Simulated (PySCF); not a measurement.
**[Yb(ox)]+ relaxed at several levels**

Computed with PySCF 2.14.0, def2-SVP on the ligands, density fitting, scalar-relativistic core potentials, no spin-orbit coupling, vacuum. Each row is relaxed at its own level from the same template. Distances are means of the shortest metal–ligand contacts, charges and spins Mulliken's. lcecp potentials hold a fixed number of 4f electrons in the core, out of states, spins and gaps. Ligands: ox oxalate.

| level | basis on the metal | point group | M–ox (Å) | charge on M (e) | strongest infrared band, degenerate modes summed (cm⁻¹) | unstable modes (below −25 cm⁻¹) |
| --- | --- | --- | --- | --- | --- | --- |
| PBE0 | lcecp-1-SVP with ECP59 | C2v | 1.951 | 1.51 | 1989 | 0 |

Question: What does the calculation give for TPSS, lcecp-1-SVP with ECP59?

Answer: point group: C2v, M–ox (Å): 1.969, charge on M (e): 1.43, unstable modes (below −25 cm⁻¹): not given.
```xyz
7

Yb    0.0000    0.0000   -0.6964
O     1.2606    0.0000    0.8156
O    -1.2606    0.0000    0.8156
C     0.7896    0.0000    2.1356
C    -0.7896    0.0000    2.1356
O     1.4724    0.0000    3.1056
O    -1.4724    0.0000    3.1056
```

One start shape was tried for each, so a minimum needn't be the lowest isomer.

Cost: 5 timed runs behind this (inputs of 7 atoms) took 17 s to 1.7 min of wall time each (median 40 s), on 2 threads of Arm Neoverse V2 or Intel Xeon 6975P-C (Granite Rapids). The hosts were shared with other jobs, which can slow a run.
